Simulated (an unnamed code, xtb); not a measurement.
One start relaxed at several levels (xtb for GFN2-xTB, else the unnamed code in def2-TZVP; correlated levels with the program's default frozen cores; the unnamed code runs restricted): [CH2Cl]+, start shape: pyramidal, angles summing to 284°.

```xyz
4

C      0.0344     0.4391     0.3586
H     -0.2000     0.7502    -0.6958
H     -0.9085    -0.1594     0.4860
Cl     1.0740    -1.0298    -0.1488
```
Charge +1, spin multiplicity 1.

Bonds are judged by distance (1.2 times the sum of covalent radii, 1.32 for bridging hydrogen, 1.5 where pieces are held stiffly; atoms across a flat four-ring of two O, N, S or halogen bridges, and doubly bridged s-block atoms, are not joined).

| level | first stationary point | lowering from it (kcal/mol) | final structure | point group | C–Cl bonds (Å) | C–H bonds (Å) | lowest mode (cm⁻¹) | rough cost (core-s, shared machine) |
|---|---|---|---|---|---|---|---|---|
| GFN2-xTB | minimum | 0.0 | same bonds, trigonal planar | C2v | 1.572 | 1.098 | 965 | - |
| HF | minimum | 0.0 | same bonds, trigonal planar | C2v | 1.586 | 1.079 | 1087 | 10 |
| r2SCAN0 | minimum | 0.0 | same bonds, trigonal planar | C2v | 1.581 | 1.087 | 1067 | 30 |
| MP2 | minimum | 0.0 | same bonds, trigonal planar | C2v | 1.583 | 1.089 | 1073 | 50 |
| CCSD(T) | minimum | 0.0 | same bonds, trigonal planar | C2v | 1.596 | 1.091 | 1056 | 200 |

CCSD(T): The T1 diagnostic is 0.024, a warning sign for a single-reference method.
